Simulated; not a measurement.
Reactions of `C[O][In]([CH3])[SH]`.

Gas-phase electronic energies from the program, PBE0-D4/def2-TZVP geometries. CCSD(T)/CBS is the MP2 limit (def2-TZVPP, def2-QZVPP) plus CCSD(T) − MP2 in def2-TZVPP, frozen cores. This one scheme is used for every species. def2 core potentials past Kr. For In outer-core shells are correlated without core-valence functions, which leaves a few kJ/mol of doubt a bond. Each species was taken in one conformer, which may not be the lowest.

Order these by ΔE at CCSD(T)/CBS, lowest first. (An estimate is asked.)
A. `C[O][In]([CH3])[SH]` + H₂ → `[CH3][InH][SH]` + CH₃OH
B. `C[O][In]([CH3])[SH]` + `[CH3][Al]([F])[SH]` → `[CH3][In]([SH])[SH]` + `C[O][Al]([CH3])[F]`
C. `C[O][In]([CH3])[SH]` → `[CH3][InH][SH]` + `C=O`

B (-20.7 kcal/mol), A (+3.9 kcal/mol), C (+33.8 kcal/mol).

Largest T1 diagnostic: 0.015, for `C=O`.

Wall times of runs on species here: PBE0-D4/def2-TZVP vibrational analysis (8 runs), 0.15 s to 2.8 min each. They ran on 2 to 4 threads of various AMD EPYC, Arm Neoverse and Intel Xeon processors (where recorded), plus one NVIDIA H100 GPU for one of the runs. Some shared hosts and GPUs; development build.
